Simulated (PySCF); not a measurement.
PySCF job for C₂H₆N₂OSi, SMILES [Si@@H](N)(C)N=C=O, CAM-B3LYP/def2-TZVP. Geometry: B3LYP-D3(BJ)/def2-SVP. The structure was generated by enumeration; whether it is a known compound was not checked. The values are those of a single conformer.

```python
import numpy as np
from pyscf import gto, scf, dft, lo
from pyscf.data import radii
from pyscf.prop.polarizability import rks as pol

mol = gto.M(
    atom='''
    C    -1.86274831   -1.21863486    0.13626627
    Si   -0.79807152    0.15044803   -0.55635108
    N    -1.42615683    1.67819126   -0.06346655
    N     0.83149447   -0.14985505   -0.00445503
    C     1.95755889   -0.30448736    0.37313933
    O     3.06085596   -0.45941569    0.74595877
    H    -1.88162741   -1.17537639    1.23777775
    H    -1.46659368   -2.20503074   -0.15153225
    H    -2.89757301   -1.13413651   -0.23056550
    H    -0.73079841    0.15489532   -2.03991093
    H    -1.07330159    2.53215695   -0.48558881
    H    -1.67017912    1.83692419    0.91008193
    ''',
    basis='def2-TZVP',
    charge=0,
    spin=0,
    max_memory=1600,
    verbose=4,
)
mf = dft.RKS(mol, xc='cam-b3lyp').density_fit(auxbasis='def2-universal-jkfit')
mf.grids.level = 3
mf.conv_tol = 1e-10
mf.max_cycle = 100
mf.kernel()
mf.analyze()

dm = mf.make_rdm1()
dma, dmb = (dm[0], dm[1]) if dm.ndim == 3 else (dm / 2, dm / 2)
S, Zs, sl = mol.intor('int1e_ovlp'), mol.atom_charges(), mol.aoslice_by_atom()[:, 2:]
def atom_sum(d, blocks=sl):
    return np.array([d[p0:p1].sum() for p0, p1 in blocks])
pop = {'Mulliken': (atom_sum(np.diag(dma @ S)), atom_sum(np.diag(dmb @ S)))}
for name, c in (('lowdin', lo.orth_ao(mol, 'lowdin', pre_orth_ao=None)), ('meta_lowdin', lo.orth_ao(mol, 'meta_lowdin'))):
    c = S @ c
    pop[name] = (atom_sum(np.diag(c.T @ dma @ c)), atom_sum(np.diag(c.T @ dmb @ c)))
orbo = mf.mo_coeff[:, mf.mo_occ > 0]
c = S @ lo.vec_lowdin(lo.iao.iao(mol, orbo), S)
ref = lo.iao.reference_mol(mol).aoslice_by_atom()[:, 2:]
pop['IAO'] = (atom_sum(np.diag(c.T @ dma @ c), ref), atom_sum(np.diag(c.T @ dmb @ c), ref))
for name, (a, b) in pop.items():
    print(name, 'charges', (Zs - a - b).round(4), 'spin', (a - b).round(4))
PS, RS = (dma + dmb) @ S, (dma - dmb) @ S
mayer = np.array([[(PS[a:b, c:d] * PS[c:d, a:b].T + RS[a:b, c:d] * RS[c:d, a:b].T).sum() for c, d in sl] for a, b in sl])
c = S @ lo.orth_ao(mol, 'lowdin', pre_orth_ao=None)
wa, wb = c.T @ dma @ c, c.T @ dmb @ c
wiberg = np.array([[2 * (wa[a:b, e:f]**2 + wb[a:b, e:f]**2).sum() for e, f in sl] for a, b in sl])
for i in range(mol.natm):
    for j in range(i):
        if max(mayer[i, j], wiberg[i, j]) > 0.1:
            print(f'bond order {mol.atom_symbol(j)}{j + 1}-{mol.atom_symbol(i)}{i + 1}: Mayer {mayer[i, j]:.3f}, Wiberg (Lowdin) {wiberg[i, j]:.3f}')
# multipoles about the centre of nuclear charge
Zn = np.array([gto.charge(mol.atom_pure_symbol(i)) for i in range(mol.natm)])
O = Zn @ mol.atom_coords() / Zn.sum()
R = mol.atom_coords() - O
with mol.with_common_orig(O):
    r, rr = mol.intor('int1e_r'), mol.intor('int1e_rr').reshape(3, 3, mol.nao, mol.nao)
dip = (Zs @ R - np.einsum('xij,ij->x', r, dma + dmb)) * 2.541746473
q2 = np.einsum('a,ax,ay->xy', Zs, R, R) - np.einsum('xyij,ij->xy', rr, dma + dmb)
quad = (1.5 * q2 - 0.5 * np.trace(q2) * np.eye(3)) * 1.3450342
print('dipole / D', dip.round(4), 'traceless quadrupole (Buckingham) / D A', quad.round(4))
# charges fitted to the electrostatic potential on shells of 1.4 to 2.0 van der Waals radii
rv = radii.VDW[Zn]
leb = dft.LebedevGrid.MakeAngularGrid(50)[:, :3]
pts = np.vstack([p for s in (1.4, 1.6, 1.8, 2.0) for i in range(mol.natm) for p in [mol.atom_coord(i) + s * rv[i] * leb]
                 for p in [p[(np.linalg.norm(p[:, None] - mol.atom_coords(), axis=2) >= s * rv - 1e-6).all(1)]]])
A = 1 / np.linalg.norm(pts[:, None] - mol.atom_coords(), axis=2)
V = A @ Zs - np.hstack([np.einsum('gij,ij->g', mol.intor('int1e_grids', grids=p), dma + dmb) for p in np.array_split(pts, 40)])
n = mol.natm
esp = np.linalg.solve(np.block([[A.T @ A, np.ones((n, 1))], [np.ones((1, n)), np.zeros((1, 1))]]), np.r_[A.T @ V, mol.charge])[:n]
print('ESP charges', esp.round(4))
p = pol.Polarizability(mf)
p.max_cycle_cphf = 60
try:
    alpha = p.polarizability()
except RuntimeError as err:
    print('polarisability failed:', err)
```

Program output:

```
[...]
MO #183 energy= 4.28642228055649   occ= 0
MO #184 energy= 4.29082439360369   occ= 0
MO #185 energy= 4.35772648255995   occ= 0
MO #186 energy= 4.40072584625957   occ= 0
MO #187 energy= 4.42094034223742   occ= 0
MO #188 energy= 4.4638695793989    occ= 0
MO #189 energy= 4.4906745310675    occ= 0
MO #190 energy= 4.50518303469936   occ= 0
MO #191 energy= 4.54600204687802   occ= 0
MO #192 energy= 4.65108394074605   occ= 0
MO #193 energy= 4.66911931169797   occ= 0
MO #194 energy= 4.79797176292693   occ= 0
MO #195 energy= 4.81761683316477   occ= 0
MO #196 energy= 4.85501638340756   occ= 0
MO #197 energy= 4.96476323840454   occ= 0
MO #198 energy= 5.08031492403632   occ= 0
MO #199 energy= 5.0954435075622    occ= 0
MO #200 energy= 5.12383628688063   occ= 0
MO #201 energy= 5.14207675040679   occ= 0
MO #202 energy= 5.21275098638665   occ= 0
MO #203 energy= 5.2127583319049    occ= 0
MO #204 energy= 5.36176365080694   occ= 0
MO #205 energy= 5.51830163861993   occ= 0
MO #206 energy= 5.53627073462133   occ= 0
MO #207 energy= 5.62189321925617   occ= 0
MO #208 energy= 5.70491874696313   occ= 0
MO #209 energy= 5.70542684867921   occ= 0
MO #210 energy= 5.72419103357135   occ= 0
MO #211 energy= 5.95655645617747   occ= 0
MO #212 energy= 6.36940970105164   occ= 0
MO #213 energy= 6.3695287310487    occ= 0
MO #214 energy= 6.38170513566318   occ= 0
MO #215 energy= 6.63259592145146   occ= 0
MO #216 energy= 6.63556674098075   occ= 0
MO #217 energy= 6.67349378754326   occ= 0
MO #218 energy= 6.87531830862071   occ= 0
MO #219 energy= 6.92167436484643   occ= 0
MO #220 energy= 6.92234461895906   occ= 0
MO #221 energy= 7.21594134486146   occ= 0
MO #222 energy= 7.35068624845547   occ= 0
MO #223 energy= 11.9928691465514   occ= 0
MO #224 energy= 22.2219660100387   occ= 0
MO #225 energy= 24.0000430495289   occ= 0
MO #226 energy= 31.7409609957522   occ= 0
MO #227 energy= 32.8110709921477   occ= 0
MO #228 energy= 44.1855038388015   occ= 0
 ** Mulliken pop on meta-lowdin orthogonal AOs  **
 ** Mulliken pop  **
pop of  0 C 1s            1.99988
pop of  0 C 2s            1.07472
pop of  0 C 3s            0.00145
pop of  0 C 4s            0.00285
pop of  0 C 5s            0.00024
pop of  0 C 2px           1.16937
pop of  0 C 2py           1.19404
pop of  0 C 2pz           1.15067
pop of  0 C 3px           0.00130
pop of  0 C 3py           0.00169
pop of  0 C 3pz           0.00221
pop of  0 C 4px           0.00031
pop of  0 C 4py           0.00044
pop of  0 C 4pz           0.00024
pop of  0 C 3dxy          0.00167
pop of  0 C 3dyz          0.00088
pop of  0 C 3dz^2         0.00114
pop of  0 C 3dxz          0.00097
pop of  0 C 3dx2-y2       0.00073
pop of  0 C 4dxy          0.00015
pop of  0 C 4dyz          0.00017
pop of  0 C 4dz^2         0.00053
pop of  0 C 4dxz          0.00016
pop of  0 C 4dx2-y2       0.00053
pop of  0 C 4f-3          0.00016
pop of  0 C 4f-2          0.00007
pop of  0 C 4f-1          0.00007
pop of  0 C 4f+0          0.00122
pop of  0 C 4f+1          0.00003
pop of  0 C 4f+2          0.00002
pop of  0 C 4f+3          0.00094
pop of  1 Si 1s           1.99999
pop of  1 Si 2s           1.99963
pop of  1 Si 3s           0.92597
pop of  1 Si 4s           0.00374
pop of  1 Si 5s           0.00035
pop of  1 Si 2px          1.99984
pop of  1 Si 2py          1.99985
pop of  1 Si 2pz          1.99985
pop of  1 Si 3px          0.57981
pop of  1 Si 3py          0.59889
pop of  1 Si 3pz          0.76969
pop of  1 Si 4px          0.00839
pop of  1 Si 4py          0.00786
pop of  1 Si 4pz          0.00891
pop of  1 Si 5px          0.00214
pop of  1 Si 5py          0.00185
pop of  1 Si 5pz          0.00086
pop of  1 Si 6px          0.00020
pop of  1 Si 6py          0.00020
pop of  1 Si 6pz          0.00010
pop of  1 Si 3dxy         0.01451
pop of  1 Si 3dyz         0.00745
pop of  1 Si 3dz^2        0.01274
pop of  1 Si 3dxz         0.00745
pop of  1 Si 3dx2-y2      0.00909
pop of  1 Si 4dxy         0.00227
pop of  1 Si 4dyz         0.00096
pop of  1 Si 4dz^2        0.00345
pop of  1 Si 4dxz         0.00088
pop of  1 Si 4dx2-y2      0.00251
pop of  1 Si 4f-3         0.00092
pop of  1 Si 4f-2         0.00014
pop of  1 Si 4f-1         0.00016
pop of  1 Si 4f+0         0.00095
pop of  1 Si 4f+1         0.00037
pop of  1 Si 4f+2         0.00016
pop of  1 Si 4f+3         0.00092
pop of  2 N 1s            1.99992
pop of  2 N 2s            1.32759
pop of  2 N 3s            0.00205
pop of  2 N 4s            0.00198
pop of  2 N 5s            0.00014
pop of  2 N 2px           1.70387
pop of  2 N 2py           1.32770
pop of  2 N 2pz           1.33489
pop of  2 N 3px           0.02179
pop of  2 N 3py           0.00144
pop of  2 N 3pz           0.00496
pop of  2 N 4px           0.00109
pop of  2 N 4py           0.00089
pop of  2 N 4pz           0.00056
pop of  2 N 3dxy          0.00185
pop of  2 N 3dyz          0.00033
pop of  2 N 3dz^2         0.00182
pop of  2 N 3dxz          0.00120
pop of  2 N 3dx2-y2       0.00172
pop of  2 N 4dxy          0.00015
pop of  2 N 4dyz          0.00021
pop of  2 N 4dz^2         0.00007
pop of  2 N 4dxz          0.00018
pop of  2 N 4dx2-y2       0.00031
pop of  2 N 4f-3          0.00023
pop of  2 N 4f-2          0.00018
pop of  2 N 4f-1          0.00009
pop of  2 N 4f+0          0.00057
pop of  2 N 4f+1          0.00026
pop of  2 N 4f+2          0.00030
pop of  2 N 4f+3          0.00052
pop of  3 N 1s            1.99991
pop of  3 N 2s            1.27711
pop of  3 N 3s            0.00661
pop of  3 N 4s            0.00178
pop of  3 N 5s            0.00028
pop of  3 N 2px           1.30776
pop of  3 N 2py           1.45732
pop of  3 N 2pz           1.44526
pop of  3 N 3px           0.00349
pop of  3 N 3py           0.00691
pop of  3 N 3pz           0.00714
pop of  3 N 4px           0.00242
pop of  3 N 4py           0.00039
pop of  3 N 4pz           0.00040
pop of  3 N 3dxy          0.00090
pop of  3 N 3dyz          0.00008
pop of  3 N 3dz^2         0.00095
pop of  3 N 3dxz          0.00181
pop of  3 N 3dx2-y2       0.00331
pop of  3 N 4dxy          0.00030
pop of  3 N 4dyz          0.00008
pop of  3 N 4dz^2         0.00013
pop of  3 N 4dxz          0.00035
pop of  3 N 4dx2-y2       0.00033
pop of  3 N 4f-3          0.00073
pop of  3 N 4f-2          0.00026
pop of  3 N 4f-1          0.00003
pop of  3 N 4f+0          0.00042
pop of  3 N 4f+1          0.00065
pop of  3 N 4f+2          0.00082
pop of  3 N 4f+3          0.00100
pop of  4 C 1s            1.99989
pop of  4 C 2s            0.79639
pop of  4 C 3s            0.01409
pop of  4 C 4s            0.00143
pop of  4 C 5s            0.00035
pop of  4 C 2px           0.92071
pop of  4 C 2py           0.84946
pop of  4 C 2pz           0.85701
pop of  4 C 3px           0.01872
pop of  4 C 3py           0.00436
pop of  4 C 3pz           0.00584
pop of  4 C 4px           0.00119
pop of  4 C 4py           0.00026
pop of  4 C 4pz           0.00037
pop of  4 C 3dxy          0.00637
pop of  4 C 3dyz          0.00088
pop of  4 C 3dz^2         0.00224
pop of  4 C 3dxz          0.00534
pop of  4 C 3dx2-y2       0.00239
pop of  4 C 4dxy          0.00019
pop of  4 C 4dyz          0.00002
pop of  4 C 4dz^2         0.00010
pop of  4 C 4dxz          0.00021
pop of  4 C 4dx2-y2       0.00020
pop of  4 C 4f-3          0.00130
pop of  4 C 4f-2          0.00044
pop of  4 C 4f-1          0.00005
pop of  4 C 4f+0          0.00093
pop of  4 C 4f+1          0.00121
pop of  4 C 4f+2          0.00184
pop of  4 C 4f+3          0.00222
pop of  5 O 1s            1.99994
pop of  5 O 2s            1.65594
pop of  5 O 3s            0.01077
pop of  5 O 4s            0.00059
pop of  5 O 5s            0.00007
pop of  5 O 2px           1.49469
pop of  5 O 2py           1.60221
pop of  5 O 2pz           1.59243
pop of  5 O 3px           0.00273
pop of  5 O 3py           0.00378
pop of  5 O 3pz           0.00372
pop of  5 O 4px           0.00046
pop of  5 O 4py           0.00019
pop of  5 O 4pz           0.00022
pop of  5 O 3dxy          0.00370
pop of  5 O 3dyz          0.00048
pop of  5 O 3dz^2         0.00234
pop of  5 O 3dxz          0.00525
pop of  5 O 3dx2-y2       0.00658
pop of  5 O 4dxy          0.00017
pop of  5 O 4dyz          0.00002
pop of  5 O 4dz^2         0.00013
pop of  5 O 4dxz          0.00029
pop of  5 O 4dx2-y2       0.00043
pop of  5 O 4f-3          0.00024
pop of  5 O 4f-2          0.00008
pop of  5 O 4f-1          0.00001
pop of  5 O 4f+0          0.00017
pop of  5 O 4f+1          0.00022
pop of  5 O 4f+2          0.00034
pop of  5 O 4f+3          0.00041
pop of  6 H 1s            0.86766
pop of  6 H 2s            0.00352
pop of  6 H 3s            0.00216
pop of  6 H 2px           0.00004
pop of  6 H 2py           0.00006
pop of  6 H 2pz           0.00066
pop of  7 H 1s            0.86174
pop of  7 H 2s            0.00342
pop of  7 H 3s            0.00219
pop of  7 H 2px           0.00010
pop of  7 H 2py           0.00060
pop of  7 H 2pz           0.00006
pop of  8 H 1s            0.86196
pop of  8 H 2s            0.00335
pop of  8 H 3s            0.00219
pop of  8 H 2px           0.00063
pop of  8 H 2py           0.00005
pop of  8 H 2pz           0.00009
pop of  9 H 1s            1.11955
pop of  9 H 2s            0.00296
pop of  9 H 3s            0.00088
pop of  9 H 2px           0.00019
pop of  9 H 2py           0.00013
pop of  9 H 2pz           0.00460
pop of  10 H 1s           0.75060
pop of  10 H 2s           0.00489
pop of  10 H 3s           0.00369
pop of  10 H 2px          0.00139
pop of  10 H 2py          0.00053
pop of  10 H 2pz          0.00041
pop of  11 H 1s           0.75464
pop of  11 H 2s           0.00476
pop of  11 H 3s           0.00366
pop of  11 H 2px          0.00147
pop of  11 H 2py          0.00013
pop of  11 H 2pz          0.00078
 [note: PySCF takes these on meta-Lowdin orbitals]
 ** Mulliken atomic charges  **
charge of    0C =     -0.60885
charge of    1Si =      1.02694
charge of    2N =     -0.73882
charge of    3N =     -0.52892
charge of    4C =      0.50400
charge of    5O =     -0.38861
charge of    6H =      0.12591
charge of    7H =      0.13190
charge of    8H =      0.13172
charge of    9H =     -0.12831
charge of   10H =      0.23848
charge of   11H =      0.23456
Dipole moment(X, Y, Z, Debye): -2.54599,  0.98950,  0.08882
Mulliken charges [-0.4676  0.4522 -0.6059 -0.2206  0.2572 -0.2381  0.1304  0.1363  0.1374
 -0.0496  0.2357  0.2327] spin [0. 0. 0. 0. 0. 0. 0. 0. 0. 0. 0. 0.]
lowdin charges [-0.4369  0.1227 -0.2532  0.0714 -0.3485  0.1564  0.1319  0.1335  0.1327
 -0.0298  0.1602  0.1596] spin [0. 0. 0. 0. 0. 0. 0. 0. 0. 0. 0. 0.]
meta_lowdin charges [-0.6088  1.0269 -0.7388 -0.5289  0.504  -0.3886  0.1259  0.1319  0.1317
 -0.1283  0.2385  0.2346] spin [0. 0. 0. 0. 0. 0. 0. 0. 0. 0. 0. 0.]
IAO charges [-0.7426  1.2136 -0.8617 -0.6048  0.5478 -0.4026  0.1536  0.1598  0.1594
 -0.1598  0.2707  0.2665] spin [0. 0. 0. 0. 0. 0. 0. 0. 0. 0. 0. 0.]
bond order C1-Si2: Mayer 1.010, Wiberg (Lowdin) 1.194
bond order Si2-N3: Mayer 1.203, Wiberg (Lowdin) 1.522
bond order Si2-N4: Mayer 0.954, Wiberg (Lowdin) 1.219
bond order Si2-C5: Mayer 0.030, Wiberg (Lowdin) 0.265
bond order N4-C5: Mayer 2.117, Wiberg (Lowdin) 2.527
bond order N4-O6: Mayer 0.198, Wiberg (Lowdin) 0.284
bond order C5-O6: Mayer 2.098, Wiberg (Lowdin) 2.820
bond order C1-H7: Mayer 0.947, Wiberg (Lowdin) 0.899
bond order C1-H8: Mayer 0.951, Wiberg (Lowdin) 0.900
bond order C1-H9: Mayer 0.950, Wiberg (Lowdin) 0.901
bond order Si2-H10: Mayer 0.969, Wiberg (Lowdin) 0.893
bond order N3-H11: Mayer 0.923, Wiberg (Lowdin) 0.954
bond order N3-H12: Mayer 0.920, Wiberg (Lowdin) 0.953
dipole / D [-2.546   0.9895  0.0888] traceless quadrupole (Buckingham) / D A [[-11.9932   2.5145  -6.2281]
 [  2.5145   8.9036   1.7835]
 [ -6.2281   1.7835   3.0895]]
ESP charges [-0.7751  1.1129 -1.143  -0.7043  0.7085 -0.4315  0.2086  0.1823  0.1852
 -0.1708  0.4075  0.4197]
Isotropic polarizability 63.9426297634
Polarizability anisotropy 27.4792410216
```

The calculation finished and met its thresholds. Polarizabilities are in bohr³. The printed anisotropy uses only the diagonal elements of the tensor in the input frame; it leaves out the off-diagonal ones (xy −3.52, xz 7.54, yz −2.08), so the rotationally invariant anisotropy is larger.

Cost: around 100 core-seconds (rough).
